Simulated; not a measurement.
`CB1B[SiH2]1` + H–F → `FB1B[SiH2]1` + CH₄  (ligand exchange at a B–C bond)

Isolated molecules relaxed with PBE0-D4/def2-TZVP; ΔE leaves out vibrations. CCSD(T)/CBS adds triple-zeta CCSD(T) − MP2 to the extrapolated MP2 energy (def2 sets, frozen cores). This one scheme is used for every species. DFT in def2-TZVPP.

```tsv
level	ΔE (kJ/mol)
BLYP-D4	-133.7
PBE0-D4	-119.7
HF/CBS(def2)	-145.2
CCSD/CBS(def2)	-119.6
```

(1) What does CCSD(T)/CBS give? (Best estimate.)

(2) What do rigid-rotor, harmonic-oscillator terms from PBE0-D4/def2-TZVP frequencies (298.15 K, 1 bar) make of the CCSD(T)/CBS value? (An estimate is asked.)

Largest T1 diagnostic among the species: 0.016.

Answers

(1) Computed: -117.2 kJ/mol. The listed levels differ from it by -16.5, -2.5, -28.0, -2.4 kJ/mol.

(2) The calculation gave: ΔZPE = +5.6 kJ/mol, ΔH = -113.7 kJ/mol, ΔS = -12 J/(mol·K), ΔG = -110.1 kJ/mol.

At CCSD(T), def2-SVP lies −27.0 kJ/mol from the extrapolated value and def2-TZVPP −5.0 kJ/mol. In def2-TZVPP, CCSD(T) changes the Hartree–Fock value by +22.2 kJ/mol (the triples alone add +2.4 kJ/mol) and MP2 changes it by +25.9 kJ/mol.

CCSD(T)/CBS has its own doubt, a few kJ/mol and more with outer-core shells, so smaller differences from it don't rank the levels.

Wall-clock times of runs on species here (2 to 10 atoms): CCSD(T)/def2-SVP single point (4 runs), 0.15 to 2.2 s each; PBE0-D4/def2-TZVP vibrational analysis (4 runs), 1.2 s to 2 min each. They ran on 2 threads of Arm Neoverse V1 or Arm Neoverse V2 (where recorded). Some hosts were shared with other jobs. The program was a development build.
